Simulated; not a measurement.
Mg2+, configuration [He] 2s1.5 2p6 3s0.5 (fractional occupations, a model configuration). Calculated with a radial shooting solver on a logarithmic mesh with Libxc functionals: non-relativistic Kohn-Sham, TPSS, spin-unpolarised, spherical densities, point nucleus; meta-GGA in the generalised Kohn-Sham scheme.

Normalised radial functions P(r) = r R(r), r in bohr:

| r | 2s | 2p |
|---|---|---|
| 0.01562 | 0.2657 | 0.0121 |
| 0.01986 | 0.3203 | 0.0190 |
| 0.02525 | 0.3803 | 0.0298 |
| 0.03209 | 0.4425 | 0.0462 |
| 0.0408 | 0.5013 | 0.0711 |
| 0.05186 | 0.5476 | 0.1079 |
| 0.06593 | 0.5684 | 0.1610 |
| 0.08382 | 0.5467 | 0.2357 |
| 0.1066 | 0.4633 | 0.3366 |
| 0.1355 | 0.3011 | 0.4663 |
| 0.1722 | 0.0525 | 0.6227 |
| 0.2189 | -0.2712 | 0.7959 |
| 0.2783 | -0.6330 | 0.9668 |
| 0.3538 | -0.9675 | 1.1045 |
| 0.4497 | -1.1936 | 1.1717 |
| 0.5717 | -1.2468 | 1.1399 |
| 0.7268 | -1.1171 | 1.0063 |
| 0.9239 | -0.8517 | 0.7929 |
| 1.175 | -0.5392 | 0.5430 |
| 1.493 | -0.2750 | 0.3144 |
| 1.898 | -0.1085 | 0.1485 |
| 2.413 | -0.0312 | 0.0545 |
| 3.068 | -0.0061 | 0.0145 |
| 3.9 | -0.0007 | 0.0025 |
| 4.957 | 0.0000 | 0.0003 |
| 6.302 | 0.0000 | 0.0000 |
| 8.012 | 0.0000 | 0.0000 |

2s: eigenvalue -108.52 eV, 1 radial node at r = 0.180 bohr, <r> = 0.685 bohr, 90 % of the charge inside 1.08 bohr. 2p: eigenvalue -74.927 eV, 0 radial nodes, <r> = 0.665 bohr, 90 % of the charge inside 1.13 bohr.

Cost: the calculation behind this took 0.09 s of wall time on one thread (processor not recorded).
